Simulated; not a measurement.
Polarisability of neutral mendelevium, [Rn] 5f13 7s2, at imaginary frequency. Method: non-relativistic Kohn-Sham, PBE, spin-unpolarised, spherical densities, point nucleus; relativity is left out, which matters for an element this heavy; computed with a radial shooting solver on a logarithmic mesh with Libxc functionals. Response by self-consistent Sternheimer equations with the Hartree and adiabatic LDA kernel.

w (hartree)  alpha1(iw) (bohr^3)
0.00266                    224.6
0.0143                     220.1
0.0360                     197.9
0.0697                     150.0
0.118                      94.65
0.186                      54.16
0.280                      30.94
0.413                      18.60
0.605                      11.81
0.892                      7.660
1.35                       4.814
2.12                       2.787
3.59                       1.403
6.94                      0.5418
17.5                      0.1223

Static values: alpha1 = 224.8 bohr^3 (33.31 angstrom^3; uncoupled 437.1). C6 = 3926, triple-dipole C9 = 637700 atomic units. One-pole (London) frequency 4 C6 / (3 alpha1^2) = 0.104 hartree, against 0.124 for minus the highest occupied eigenvalue. Recommended static value: 109 bohr^3 (Schwerdtfeger and Nagle, 2023 table).

Beside tabulated values, note that spin-unpolarised runs miss the spin-polarisation part of the exchange energy of open shells.

Time and hardware: the calculation behind this took 1.1 s on one thread (processor not recorded).
